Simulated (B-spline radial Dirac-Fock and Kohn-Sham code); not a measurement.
Compton profile of No⁵⁸⁺

System: No⁵⁸⁺, configuration [Kr] 4d8.

Method: the impulse approximation on Dirac-Fock densities. Computed with a B-spline atomic structure program. pz is in atomic units of momentum; subshell profiles are per electron, for a selection of subshells; open shells are spread over both j values by their weights.

```
 pz   J total   J 2p3/2   J 3d5/2   J 4d5/2
  0     1.509    0.0135    0.0218    0.0446
0.6     1.505    0.0135    0.0218    0.0446
0.8     1.503    0.0135    0.0218    0.0446
  1     1.500    0.0135    0.0218    0.0446
1.2     1.496    0.0135    0.0218    0.0446
1.4     1.491    0.0135    0.0218    0.0446
1.6     1.486    0.0135    0.0218    0.0446
1.8     1.480    0.0135    0.0218    0.0446
  2     1.473    0.0135    0.0218    0.0446
2.5     1.452    0.0135    0.0218    0.0446
  3     1.426    0.0135    0.0218    0.0445
  4     1.360    0.0135    0.0218    0.0440
  5     1.275    0.0135    0.0218    0.0428
  7     1.068    0.0134    0.0216    0.0367
 10    0.7625    0.0133    0.0209    0.0211
 15    0.4610    0.0126    0.0175   0.00459
 20    0.3092    0.0114    0.0123   0.00273
 30    0.1449   0.00798   0.00420   0.00174
 40   0.07367   0.00476   0.00121  0.000577
 60   0.02505   0.00140  0.000111  5.41e-05
100  0.006310  0.000135  2.56e-06  1.21e-06
```

J(0) = 1.509. The 4p3/2 subshell gives the largest part, 16 %.

Mean momentum ⟨p⟩ by subshell (a.u.): 1s1/2 138, 2s1/2 48.9, 2p1/2 62.8, 2p3/2 46.7, 3s1/2 24.0, 3p1/2 28.4, 3p3/2 23.7, 3d3/2 28.3, 3d5/2 27.1, 4s1/2 14.2, 4p1/2 15.9, 4p3/2 14.2, 4d3/2 16.0, 4d5/2 15.6.
